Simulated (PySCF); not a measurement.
Isomers of C8H9NO, mass 135.068 u with the commonest isotopes. Method used: PBE0-D3(BJ)/def2-SVP geometry optimisation, gas phase in PySCF 2.14.0. One conformer each, none proved a minimum here; rigid rotors.

Question: Order these by radius of gyration √(Σ m r²/M), smallest first.
A. `[CH:1]#[C:2][C:3](=[CH2:4])[C:5](=[CH2:6])[CH2:7][C:8]([NH2:9])=[O:10]` with C2–C3–C5–C6 142°, C3–C5–C7–C8 -71°, C5–C7–C8–N9 82°, C7–C8–N9–H -3° and -175°
B. `[CH3:1][C:2](=[O:3])[c:4]1[cH:5][cH:6][cH:7][c:8]([NH2:9])[cH:10]1` with C1–C2–C4–C5 1° (3'-aminoacetophenone)
C. `[O:1]=[CH:2][NH:3][CH2:4][c:5]1[cH:6][cH:7][cH:8][cH:9][cH:10]1` with O1–C2–N3–C4 3°, C2–N3–C4–C5 100°, N3–C4–C5–C6 -64°

Answer: A (2.233 Å), B (2.319 Å), C (2.401 Å).

Question: Order these by rotational constant C, largest first.
A. `[O:1]=[CH:2][NH:3][CH2:4][c:5]1[cH:6][cH:7][cH:8][cH:9][cH:10]1` with O1–C2–N3–C4 3°, C2–N3–C4–C5 100°, N3–C4–C5–C6 -64° (N-benzylformamide)
B. `[CH:1]#[C:2][C:3](=[CH2:4])[C:5](=[CH2:6])[CH2:7][C:8]([NH2:9])=[O:10]` with C2–C3–C5–C6 142°, C3–C5–C7–C8 -71°, C5–C7–C8–N9 82°, C7–C8–N9–H -3° and -175°
C. `[CH3:1][C:2](=[O:3])[c:4]1[cH:5][cH:6][cH:7][c:8]([NH2:9])[cH:10]1` with C1–C2–C4–C5 1°

Answer: B (844.8 MHz), C (697.7 MHz), A (669.2 MHz).

Question: Order these by out-of-plane moment Σ m c² = (Ia + Ib − Ic)/2, smallest first.
A. `[O:1]=[CH:2][NH:3][CH2:4][c:5]1[cH:6][cH:7][cH:8][cH:9][cH:10]1` with O1–C2–N3–C4 3°, C2–N3–C4–C5 100°, N3–C4–C5–C6 -64°
B. `[CH:1]#[C:2][C:3](=[CH2:4])[C:5](=[CH2:6])[CH2:7][C:8]([NH2:9])=[O:10]` with C2–C3–C5–C6 142°, C3–C5–C7–C8 -71°, C5–C7–C8–N9 82°, C7–C8–N9–H -3° and -175°
C. `[CH3:1][C:2](=[O:3])[c:4]1[cH:5][cH:6][cH:7][c:8]([NH2:9])[cH:10]1` with C1–C2–C4–C5 1°
D. `[CH2:1]=[N:2][c:3]1[cH:4][cH:5][cH:6][c:7]([O:8][CH3:9])[cH:10]1` with C1–N2–C3–C4 -44°, C6–C7–O8–C9 -179°

Answer: C (1.74 u·Å²), D (6.84 u·Å²), A (23.17 u·Å²), B (75.16 u·Å²).

```
              SMILES  point group  Ia (u·Å²)  Ib (u·Å²)  Ic (u·Å²)      κ  μa (D)  μb (D)  μc (D)
   CC(=O)c1cccc(N)c1      near Cs     193.69     534.15     724.37  -0.74    2.52    1.48    0.80
       O=CNCc1ccccc1           C1     153.60     647.89     755.16  -0.92    1.53    2.36    2.13
     C=Nc1cccc(OC)c1           C1     205.55     533.47     725.33  -0.72    0.32    0.47    0.89
C#CC(=C)C(=C)CC(N)=O           C1     296.27     452.27     598.23  -0.37    3.23    1.60    0.07
```

Time and hardware: 4 timed runs behind this (PBE0-D3(BJ)/def2-SVP geometry optimisation; inputs of 19 atoms) took 73 s to 5.2 min of wall time each, on one thread of Arm Neoverse V2 or Intel Xeon Platinum 8259CL (where recorded). Some hosts were shared, so the times are rough.
